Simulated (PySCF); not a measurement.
Someone meant to run CAMB3LYP/def2-SVPD run with PySCF on H4Al, charge -1, singlet, geometry from GFN2-xTB (such geometries of metal compounds can be far from the true shape).

Input for PySCF:
```python
from pyscf import gto, scf, dft

mol = gto.Mole()
mol.atom = '''
    Al    0.000000    0.000000    0.000000
    H     1.180538   -0.184875    1.105207
    H    -1.204848    0.890029    0.636806
    H    -0.573856   -1.461065   -0.430476
    H     0.598166    0.755911   -1.311537
'''
mol.basis = 'def2-svpd'
mol.charge = -1
mol.spin = 0
mol.verbose = 4
mol.build()

mf = dft.RKS(mol)
mf.xc = 'camb3lyp'
mf.omega = 0.6236
mf.kernel()
```

The log (banner, timings and long lists left out):

```
PySCF version 2.14.0

[INPUT] verbose = 4
[INPUT] num. atoms = 5
[INPUT] num. electrons = 18
[INPUT] charge = -1
[INPUT] spin (= nelec alpha-beta = 2S) = 0
[INPUT] symmetry False subgroup None
[INPUT] Mole.unit = angstrom
[INPUT] Symbol           X                Y                Z      unit          X                Y                Z       unit  Magmom
[INPUT]  1 Al     0.000000000000   0.000000000000   0.000000000000 AA    0.000000000000   0.000000000000   0.000000000000 Bohr   0.0
[INPUT]  2 H      1.180538000000  -0.184875000000   1.105207000000 AA    2.230893499642  -0.349363117279   2.088538540952 Bohr   0.0
[INPUT]  3 H     -1.204848000000   0.890029000000   0.636806000000 AA   -2.276832741730   1.681911052921   1.203388934480 Bohr   0.0
[INPUT]  4 H     -0.573856000000  -1.461065000000  -0.430476000000 AA   -1.084430674938  -2.761012700188  -0.813481743198 Bohr   0.0
[INPUT]  5 H      0.598166000000   0.755911000000  -1.311537000000 AA    1.130369917027   1.428464764546  -2.478445732234 Bohr   0.0

nuclear repulsion = 18.1003592995142
number of shells = 26
number of NR pGTOs = 82
number of NR cGTOs = 56
basis = def2-svpd
ecp = {}

******** <class 'pyscf.dft.rks.RKS'> ********
method = RKS
initial guess = minao
damping factor = 0
level_shift factor = 0
DIIS = <class 'pyscf.scf.diis.CDIIS'>
diis_start_cycle = 1
diis_space = 8
diis_damp = 0
SCF conv_tol = 1e-09
SCF conv_tol_grad = None
SCF max_cycles = 50
direct_scf = True
direct_scf_tol = 1e-13
XC library pyscf.dft.libxc version 7.1.2
    S. Lehtola, C. Steigemann, M. J. T. Oliveira, and M. A. L. Marques,  SoftwareX 7, 1–5 (2018)
XC functionals = camb3lyp
    T. Yanai, D. P. Tew, and N. C. Handy,  Chem. Phys. Lett. 393, 51 (2004)
radial grids:
    Treutler-Ahlrichs [JCP 102, 346 (1995); DOI:10.1063/1.469408] (M4) radial grids

becke partition: Becke, JCP 88, 2547 (1988); DOI:10.1063/1.454033
pruning grids: <function nwchem_prune>
grids dens level: 3
symmetrized grids: False
atomic radii adjust function: <function treutler_atomic_radii_adjust>
small_rho_cutoff = 0
Set gradient conv threshold to 3.16228e-05
Initial guess from minao.
tot grids = 58416
init E= -244.28151540433
  HOMO = -0.333688530697581  LUMO = 0.0239490012325891  gap/eV = 9.73181
cycle= 1 E= -244.753551215472  delta_E= -0.472  |g|= 0.168  |ddm|= 1.63
  HOMO = -0.120612583685269  LUMO = 0.17531290233876  gap/eV = 8.05254
cycle= 2 E= -244.770581248085  delta_E= -0.017  |g|= 0.0356  |ddm|= 0.53
  HOMO = -0.152613169557898  LUMO = 0.170792364351924  gap/eV = 8.80031
cycle= 3 E= -244.771109957297  delta_E= -0.000529  |g|= 0.00744  |ddm|= 0.0752
  HOMO = -0.151263515664637  LUMO = 0.170908059135713  gap/eV = 8.76674
cycle= 4 E= -244.771140005494  delta_E= -3e-05  |g|= 0.00134  |ddm|= 0.0292
  HOMO = -0.15138341879998  LUMO = 0.17086144915045  gap/eV = 8.76873
cycle= 5 E= -244.771140819908  delta_E= -8.14e-07  |g|= 8.2e-05  |ddm|= 0.00425
  HOMO = -0.151382870415998  LUMO = 0.170860596680576  gap/eV = 8.76869
cycle= 6 E= -244.771140826157  delta_E= -6.25e-09  |g|= 1.29e-05  |ddm|= 0.000527
  HOMO = -0.151379672610361  LUMO = 0.17086141624683  gap/eV = 8.76863
cycle= 7 E= -244.771140826359  delta_E= -2.02e-10  |g|= 1.63e-06  |ddm|= 7.68e-05
  HOMO = -0.151379775903494  LUMO = 0.170861400524724  gap/eV = 8.76863
Extra cycle  E= -244.771140826362  delta_E= -3.18e-12  |g|= 4.31e-07  |ddm|= 5.81e-06
converged SCF energy = -244.771140826362
```

What went wrong, and how is it mended?

Omega was given in inverse ångström, but PySCF reads inverse bohr. The run ends without an error, but with the wrong result: -244.77114 Eh against -244.76843 Eh for the correct input (-1.70 kcal/mol). Mend: drop the line or give bohr^-1.
```diff
 mf.xc = 'camb3lyp'
-mf.omega = 0.6236
 mf.kernel()
```
